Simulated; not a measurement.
Gd, 64 electrons, occupied as [Xe] 4f6 5d2 6s1 6p1 (not the ground configuration).

All-electron calculation, scalar-relativistic Kohn-Sham, SCAN, spin-polarised, spherical densities, finite nucleus; open shells are filled with parallel spins first (spin-orbit coupling, left out, can overturn this in heavy ions); meta-GGA in the generalised Kohn-Sham scheme; Fermi nuclear charge, rms radius 5.1569 fm. Program: a radial shooting solver on a logarithmic mesh with Libxc functionals.

Energy parts (eV):
| part | energy |
|---|---|
| total | -306727.84 |
| kinetic | 329339.59 |
| electron-nucleus | -747683.73 |
| Hartree | 118410.40 |
| exchange-correlation | -6794.10 |

Orbitals (lengths in bohr, moments of r in powers of bohr; r(max) is where P^2 peaks):
orbital	occ.	eigenvalue (eV)	<r^4>	r(max)	<r>	<r^2>
1s up	1	-50177.11	1.142e-06	0.01392	0.02191	0.0006550
1s down	1	-50177.09	1.142e-06	0.01392	0.02191	0.0006550
2s up	1	-8314.024	0.0001815	0.07892	0.09323	0.01027
2s down	1	-8313.850	0.0001815	0.07892	0.09323	0.01027
2p up	3	-7395.333	0.0001358	0.06396	0.08237	0.008284
2p down	3	-7395.191	0.0001358	0.06396	0.08237	0.008283
3s up	1	-1861.351	0.007007	0.2239	0.2441	0.06810
3s down	1	-1858.366	0.006973	0.2238	0.2438	0.06795
3p up	3	-1574.710	0.007374	0.2199	0.2429	0.06841
3p down	3	-1571.627	0.007332	0.2198	0.2426	0.06822
3d up	5	-1196.268	0.005925	0.1804	0.2215	0.05765
3d down	5	-1193.727	0.005876	0.1802	0.2211	0.05743
4s up	1	-388.5053	0.1705	0.5156	0.5516	0.3431
4s down	1	-381.5916	0.1714	0.5153	0.5521	0.3437
4p up	3	-293.2958	0.2223	0.5377	0.5832	0.3864
4p down	3	-286.3641	0.2242	0.5374	0.5839	0.3875
4d up	5	-161.3572	0.3449	0.5578	0.6321	0.4626
4d down	5	-154.2380	0.3536	0.5578	0.6340	0.4660
4f up	6	-18.5617	1.712	0.5591	0.8067	0.8269
5s up	1	-55.9461	5.465	1.172	1.304	1.915
5s down	1	-53.3649	5.781	1.195	1.328	1.981
5p up	3	-32.1998	10.99	1.325	1.526	2.649
5p down	3	-29.8130	10.72	1.340	1.529	2.647
5d up	2	-5.3864	100.5	1.854	2.445	7.162
6s up	1	-6.1151	330.2	3.058	3.567	14.48
6p up	1	-2.2695	1269	4.211	4.946	28.01

The highest occupied level is 6p up at -2.269 eV. The spin density at the nucleus is 45.61 e/bohr^3 (1s 0.12, 2s -1.55, 3s -21.09, 4s 7.79, 5s 20.43, 6s 39.90). The electron density at the nucleus is 6.58e+05 e/bohr^3 (large components only). The density falls to 0.001 e/bohr^3 at r = 5.28 bohr.

Empty levels of this run are not shown, since the potential may be unsettled where no density lies.

Timing: the run behind this took 0.26 s of wall time on one thread (processor not recorded).
